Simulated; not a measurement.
Reactions of C2H5FO2, SMILES `CC(O)(O)F`.

Program: an electronic-structure code. Geometries: PBE0-D4/def2-TZVP. ΔE: electronic, gas phase. CCSD(T)/CBS adds triple-zeta CCSD(T) − MP2 to the extrapolated MP2 energy (def2 sets, frozen cores). This one scheme is used for every species. For Ga outer-core shells are correlated without core-valence functions, which leaves a few kJ/mol of doubt a bond. Scalar relativity is left out up to krypton. Each species was taken in one conformer, which may not be the lowest.

Question: Order these by ΔE at CCSD(T)/CBS, lowest first. (An estimate is asked.)
A. `CC(O)(O)F` + CH₃OH → `COC(C)(O)F` + H₂O
B. `CC(O)(O)F` + `[OH][GaH2]` → `C[O][GaH2]` + `OC(O)F`
C. `CC(O)(O)F` + `c1ccsc1` → `Cc1ccsc1` + `OC(O)F`

Answer: A (-0.08 eV), C (+0.22 eV), B (+0.95 eV).

Largest T1 diagnostic: 0.015, for `C[O][GaH2]`.

Wall times of runs on species here: PBE0-D4/def2-TZVP vibrational analysis (7 runs), 0.8 s to 3.8 min each. They ran on 2 to 4 threads of AMD EPYC 7R43 or Arm Neoverse V1 (where recorded). Some shared hosts; development build.
